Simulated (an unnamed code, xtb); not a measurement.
## Two isomers of C5H7Cl2F

Structure X is `C/C(F)=C\C(C)(Cl)Cl`, a singlet and structure Y is `FC1C[C@@H](Cl)[C@H](Cl)C1`, a singlet. Both are isolated molecules in the gas phase, relaxed with PBE-D3(BJ)/def2-SVP; the shapes shown needn't be the lowest conformers.

X (Å):

```xyz
15

C     2.6371   -0.7255   -0.8066
C     1.6041   -1.3305    0.0742
C     0.3356   -0.9362    0.3145
C    -0.3658    0.2494   -0.2690
C    -1.7966    0.3854    0.2296
Cl   -0.4240    0.1425   -2.1048
Cl    0.5186    1.8084    0.1462
F     2.0451   -2.4382    0.7093
H     3.5324   -0.4618   -0.2058
H     2.2587    0.1783   -1.3129
H     2.9584   -1.4656   -1.5690
H    -0.2516   -1.5502    1.0151
H    -2.2792    1.2701   -0.2228
H    -2.3703   -0.5223   -0.0433
H    -1.7943    0.4953    1.3321
```

Y (Å):

```
atom    x (Å)    y (Å)    z (Å)
   C   0.2699  -1.8019   1.5600
   C   1.3918  -0.7965   1.2114
   C   1.0391  -0.2396  -0.1666
   C  -0.4971  -0.2492  -0.1857
   C  -0.8559  -1.5548   0.5288
  Cl   1.6216  -1.3631  -1.4829
  Cl  -1.0745   1.2002   0.7524
   F  -0.1789  -1.5789   2.8593
   H   0.6224  -2.8542   1.5185
   H   2.4137  -1.2147   1.2568
   H   1.3148   0.0275   1.9496
   H   1.4731   0.7506  -0.3938
   H  -0.9177  -0.1465  -1.2020
   H  -0.8629  -2.3681  -0.2238
   H  -1.8457  -1.5266   1.0202
```

Runs give these differences E(Y) − E(X): GFN2-xTB −20.4 kcal/mol; HF/STO-3G −42.5 kcal/mol (at GFN2-xTB geometries); r2SCAN-D4/def2-SVP −15.9 kcal/mol (at GFN2-xTB geometries).

Q: Estimate E(Y) − E(X) at the level CCSD(T)/def2-SVP + ΔMP2/def2-TZVPP.

A: Calculated at CCSD(T)/def2-SVP + ΔMP2/def2-TZVPP: E(Y) − E(X) = −18.6 kcal/mol, so structure Y lies lower.

The same difference at several levels:

```csv
level,geometry,E(Y) − E(X) (kcal/mol),departure from the last row (kcal/mol),"job, with rough time for the two"
GFN2-xTB,GFN2-xTB,−20.4,−1.9,optimisation
HF/STO-3G,GFN2-xTB,−42.5,−24.0,"single point, 0.54 s"
r2SCAN-D4/def2-SVP,GFN2-xTB,−15.9,+2.7,"single point, 5.9 s"
PBE-D3(BJ)/def2-SVP,PBE-D3(BJ)/def2-SVP,−14.5,+4.1,"optimisation, 23 s"
HF/def2-SVP,PBE-D3(BJ)/def2-SVP,−20.0,−1.5,part of the CCSD(T) run
MP2/def2-SVP,PBE-D3(BJ)/def2-SVP,−18.1,+0.4,part of the CCSD(T) run
CCSD(T)/def2-SVP,PBE-D3(BJ)/def2-SVP,−17.2,+1.4,single point
CCSD(T)/def2-SVP + ΔMP2/def2-TZVPP,PBE-D3(BJ)/def2-SVP,−18.6,,"single point, 2.5 min"
```

As drawn, Y has 2 C–C in place of 1 C=C. Structure X has no ring, Y a 5-membered ring.

The levels shown agree on the order. The largest departure from CCSD(T)/def2-SVP + ΔMP2/def2-TZVPP is that of HF/STO-3G, 24.0 kcal/mol. The last row adds to CCSD(T) the change of the MP2 difference between the two basis sets, here −1.4 kcal/mol.

With thermal terms from frequencies at re-optimised GFN2-xTB minima (ideal gas, soft modes damped towards free rotors, one conformer each, 298.15 K, 1 atm): on the last row, ΔE + ΔZPE = −15.7, ΔH = −17.0, ΔG = −14.5 kcal/mol.

The correlated steps freeze 16 core orbitals. Mirror images aren't counted in ΔG. Programs: unnamed code, xtb 6.7.1; the last row on 4 threads of Arm Neoverse V1 on a shared host.

Wall times with 15 atoms in the input: unnamed code (10 runs), 0.26 to 56 s each. They ran on 4 threads of Arm Neoverse V1. Each time covers all that its run computed. The machines were shared, so the times are rough. The unnamed code was a development build.
